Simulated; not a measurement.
Fr V, 83 electrons, occupied as [Hg] 6p3.

Method: scalar-relativistic Kohn-Sham, PBE, spin-polarised, spherical densities, finite nucleus; open shells are filled with parallel spins first (spin-orbit coupling, left out, can overturn this in heavy ions); Fermi nuclear charge, rms radius 5.6951 fm; computed with a radial shooting solver on a logarithmic mesh with Libxc functionals.

Energy parts (eV):
part                       energy
total                  -659734.81
kinetic                 758891.83
electron-nucleus      -1653250.09
Hartree                 246229.75
exchange-correlation    -11606.30

Orbitals (lengths in bohr, moments of r in powers of bohr):
orbital  occ.  eigenvalue (eV)      <r^2>      <r>
1s up       1        -101350.1  0.0003057  0.01480
1s down     1        -101350.0  0.0003057  0.01480
2s up       1        -18576.44   0.004600  0.06222
2s down     1        -18576.40   0.004600  0.06222
2p up       3        -15717.09   0.004005  0.05719
2p down     3        -15717.02   0.004005  0.05719
3s up       1        -4613.296    0.02949   0.1605
3s down     1        -4613.236    0.02949   0.1605
3p up       3        -3806.960    0.03102   0.1635
3p down     3        -3806.892    0.03102   0.1635
3d up       5        -3044.817    0.02575   0.1484
3d down     5        -3044.754    0.02575   0.1484
4s up       1        -1147.004     0.1384   0.3502
4s down     1        -1146.904     0.1383   0.3502
4p up       3        -882.9326     0.1597   0.3751
4p down     3        -882.8269     0.1597   0.3750
4d up       5        -596.2208     0.1764   0.3913
4d down     5        -596.1027     0.1763   0.3913
4f up       7        -285.0044     0.1862   0.3971
4f down     7        -284.8754     0.1861   0.3970
5s up       1        -262.1020     0.6283   0.7496
5s down     1        -261.8197     0.6281   0.7496
5p up       3        -184.0309     0.8054   0.8467
5p down     3        -183.7430     0.8032   0.8458
5d up       5         -97.9109      1.207    1.029
5d down     5         -97.3482      1.189    1.022
6s up       1         -66.9619      3.158    1.686
6s down     1         -64.4949      3.120    1.673
6p up       3         -48.5023      4.470    2.004
6p down     0         -45.7310      4.512    2.011

The highest occupied level is 6p up at -48.502 eV. The spin density at the nucleus is -27.72 e/bohr^3 (1s -2.68, 2s 0.89, 3s 0.95, 4s 0.50, 5s 1.70, 6s -29.08). For comparison, the ionisation energy in NIST's Atomic Spectra Database is 50 eV (theoretical). In exact Kohn-Sham theory the highest level is minus the ionisation energy, but local and semilocal functionals leave it too shallow, through self-interaction and a potential that decays too fast; potentials with the right tail come closer. Summed over all electrons, <r^2> = 43.89 bohr^2, which gives a Langevin (diamagnetic) susceptibility term of -34.8 x 10^-6 cm^3/mol. The density falls to 0.001 e/bohr^3 at r = 3.56 bohr. The electron density at the nucleus is 4.459e+06 e/bohr^3 (large components only). Spin moment in Bohr magnetons: 3.

The calculation behind this took 0.32 s of wall time on one thread (processor not recorded).
